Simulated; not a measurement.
Reactions of CH5FO2Si (`OC(F)O[SiH3]`).

Gas-phase electronic energies from the program, PBE0-D4/def2-TZVP geometries. CCSD(T)/CBS adds triple-zeta CCSD(T) − MP2 to the extrapolated MP2 energy (def2 sets, frozen cores). This one scheme is used for every species, atoms too. For atomizations the MP2-based limit and the directly extrapolated one differ by several kJ/mol either way, and by 10 to 25 for some Ge, Se and Sn compounds, so smaller differences from it don't rank the levels. DFT in def2-TZVPP. No spin–orbit coupling; open shells (•) take unrestricted orbitals. Spin–orbit coupling would lower the free atoms: a little for C, F, O, Si. def2 core potentials past Kr. Bonds to Ga, Ge, Se, Te are less sure, by a few kJ/mol each and by 10 to 20 or more in all where they break to atoms, as the def2 sets lack core-valence functions. Scalar relativity is left out up to krypton. Each species was taken in one conformer, which may not be the lowest.

```json
{"reaction": "`OC(F)O[SiH3]` + `[SiH3]C1=CN1` → `[SiH3]C1=CN1[SiH3]` + `OC(O)F`", "CCSD(T)/CBS(def2) (kJ/mol)": "63"}
{"reaction": "`OC(F)O[SiH3]` + `[OH][Ge]([F])([F])[F]` → `[F][Ge]([F])([F])[O][SiH3]` + `OC(O)F`", "CCSD(T)/CBS(def2) (kJ/mol)": "?"}
{"reaction": "`OC(F)O[SiH3]` → `OC[SiH](O)F`", "CCSD(T)/CBS(def2) (kJ/mol)": "-217"}
{"reaction": "`OC(F)O[SiH3]` + `C=CF` → `F/C=C/[SiH3]` + `OC(O)F`", "CCSD(T)/CBS(def2) (kJ/mol)": "81"}
{"reaction": "`OC(F)O[SiH3]` + `OC([SiH3])S` → `[SiH3]OC([SiH3])S` + `OC(O)F`", "CCSD(T)/CBS(def2) (kJ/mol)": "-12"}
{"reaction": "`OC(F)O[SiH3]` → `OC(O)F` + `[SiH2]`", "CCSD(T)/CBS(def2) (kJ/mol)": "?"}
{"reaction": "`OC(F)O[SiH3]` + `[GaH2][SeH]` → `[SiH3][Se][GaH2]` + `OC(O)F`", "CCSD(T)/CBS(def2) (kJ/mol)": "23"}
{"reaction": "`OC(F)O[SiH3]` + H₂S → `OC(S)O[SiH3]` + H–F", "CCSD(T)/CBS(def2) (kJ/mol)": "24"}
{"reaction": "`OC(F)O[SiH3]` → C• + F• + 5 H• + 2 O• + Si•", "CCSD(T)/CBS(def2) (kJ/mol)": "3660"}
{"reaction": "`OC(F)O[SiH3]` + H₂Te → `OC(F)[TeH]` + `O[SiH3]`", "CCSD(T)/CBS(def2) (kJ/mol)": "?"}
```

Q: Fill in the missing values. (An estimate is asked.)

A: the program gave: `OC(F)O[SiH3]` + `[OH][Ge]([F])([F])[F]` → `[F][Ge]([F])([F])[O][SiH3]` + `OC(O)F`: -9.9 kJ/mol; `OC(F)O[SiH3]` → `OC(O)F` + `[SiH2]`: +324.6 kJ/mol; `OC(F)O[SiH3]` + H₂Te → `OC(F)[TeH]` + `O[SiH3]`: +19.6 kJ/mol.

Largest T1 diagnostic: 0.014, for `[SiH2]`.

Wall-clock times of runs on species here (2 to 13 atoms): PBE0-D4/def2-TZVPP single point (20 runs), 0.15 to 4.3 s each; PBE0-D4/def2-TZVP relaxation (20 runs), 0.6 s to 4.6 min each; PBE0-D4/def2-TZVP vibrational analysis (18 runs), 0.9 s to 3.2 min each; CCSD(T)/def2-TZVPP single point (20 runs), 0.25 s to 7.6 min each. They ran on 2 to 4 threads of various AMD EPYC, Arm Neoverse and Intel Xeon processors (where recorded). Some hosts were shared, and the program was a development build.
